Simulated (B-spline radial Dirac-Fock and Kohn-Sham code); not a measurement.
**Es⁶⁺: non-radiative channels of the N2 vacancy**

System: einsteinium as Es⁶⁺, configuration 1s2 2s2 2p6 3s2 3p6 3d10 4s2 4p6 4d10 4f14 5s2 5p6 5d10 5f7 6s2 6p6.

Input file task.json (cfg lists n, l and occupation; rrms is the nuclear radius in fm):

```json
{"items": [{
  "Z": 99,
  "q": 6,
  "cfg": [[1, 0, 2], [2, 0, 2], [2, 1, 6], [3, 0, 2], [3, 1, 6], [3, 2, 10], [4, 0, 2], [4, 1, 6], [4, 2, 10], [4, 3, 14], [5, 0, 2], [5, 1, 6], [5, 2, 10], [5, 3, 7], [6, 0, 2], [6, 1, 6]],
  "A": 252,
  "rrms": 5.8505,
  "do": ["binding", "quiet", "decay"],
  "holes": ["K", "L1", "L2", "L3", "M1", "M2", "M3", "M4", "M5", "N1", "N2", "N3", "N4", "N5", "N6", "N7"]
}]}
```

Run with: `python xray_run.py task.json out`

Method: independent-particle radiative and Coulomb Auger rates from relativistic LDA hole-state orbitals, with Dirac-Fock energies. Computed with an atomic code on a B-spline grid. Kinetic energies are configuration averages from the vacuum level; the two-hole energies are estimated from single-hole states.

```csv
transition,kinetic energy (eV),width (meV),share (%)
N2-N5N6,13.49,963,10.0
N2-N4O1,91.04,751,7.8
N2-N3O5,98.78,338,3.5
N2-N4O2,174.1,621,6.5
N2-N5O2,236.8,505,5.3
N2-N4O3,266.2,668,7.0
N2-N4O4,391.8,354,3.7
N2-N4O5,405.5,488,5.1
N2-N6O2,642.9,430,4.5
N2-N7O2,659.5,650,6.8
```

Coster-Kronig rates are the weakest part of this model and often come out 1.5 to 2.5 times too large. The listed channels hold 60 % of the non-radiative rate. Summed by principal shells, of 9.60 eV in all: NNO 69.1 %, NNN 15.5 %, NNP 8.9 %, NOO 5.4 %, NOP 1.1 %.
